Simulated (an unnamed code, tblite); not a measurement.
Species of one formula, C₂H₇B₅²⁻ (singlet), each relaxed with B3LYP-D4/def2-SVPD in the unnamed code.

The xTB rows come from tblite. LC-ωPBE has ω = 0.4 bohr⁻¹. Correlated methods freeze 7 core orbitals. A multiply charged anion in the gas phase is held together partly by the finite basis.

A: At HF/STO-3G, CCSD(T)/def2-SVPD, MP2/def2-TZVPD, PBE-D4/def2-TZVPD and others the highest occupied level of the charge -2 singlet lies above zero (up to 6.39 eV). In Hartree–Fock with STO-3G the lack of diffuse functions raises the level. The electron is either unbound and held by the finite basis, or the level is raised by self-interaction error. B: At HF/STO-3G, CCSD(T)/def2-SVPD, MP2/def2-TZVPD, PBE-D4/def2-TZVPD and others the highest occupied level of the charge -2 singlet lies above zero (up to 6.48 eV). In Hartree–Fock with STO-3G the lack of diffuse functions raises the level. The electron is either unbound and held by the finite basis, or the level is raised by self-interaction error.

Other spin states weren't relaxed.

A: [closo-2-(vinyl)B5H4]2- (C2H7B5²⁻)

B: [closo-1-(vinyl)B5H4]2- (C₂H₇B₅²⁻)

Estimate their order by electronic energy at PBE-QIDH/def2-TZVPD, counted from the lowest.

A (0.0) < B (8.2), in kJ/mol.

Do the other levels pick the same lowest one?

All that were run do. Energies above each level's lowest (kJ/mol):

```json
{"level": "GFN1-xTB", "A": "0.0", "B": "8.5"}
{"level": "GFN2-xTB", "A": "0.0", "B": "9.0"}
{"level": "HF/STO-3G", "A": "0.0", "B": "14.0"}
{"level": "HF/def2-SVPD", "A": "0.0", "B": "9.6"}
{"level": "HF/def2-TZVPD", "A": "0.0", "B": "10.0"}
{"level": "PBE-D4/def2-TZVPD", "A": "0.0", "B": "5.4"}
{"level": "r2SCAN-D4/def2-TZVPD", "A": "0.0", "B": "6.8"}
{"level": "PBE0-D4/def2-TZVPD", "A": "0.0", "B": "7.7"}
{"level": "CAM-B3LYP-D4/def2-TZVPD", "A": "0.0", "B": "9.5"}
{"level": "LC-ωPBE/def2-TZVPD", "A": "0.0", "B": "9.4"}
{"level": "PBE-QIDH/def2-TZVPD", "A": "0.0", "B": "8.2"}
{"level": "MP2/def2-SVPD", "A": "0.0", "B": "7.7"}
{"level": "MP2/def2-TZVPD", "A": "0.0", "B": "9.1"}
{"level": "CCSD/def2-SVPD", "A": "0.0", "B": "6.9"}
{"level": "CCSD(T)/def2-SVPD", "A": "0.0", "B": "6.5"}
```
Point groups (tolerance 0.1 Å): A Cs, B not assigned.

Time and hardware: 22 timed runs behind this (inputs of 14 atoms), on 1 to 4 threads of Arm Neoverse V1. Of these: LC-wPBE/def2-TZVPD single point in the unnamed code (2 runs), 7 s each on 4 threads; MP2/def2-TZVPD single point in the unnamed code (2 runs), 8 s each on 4 threads; CCSD(T)/def2-SVPD single point in the unnamed code (2 runs), 71 to 75 s each on 4 threads. The hosts were shared, so the times are rough. The unnamed code was a development build.
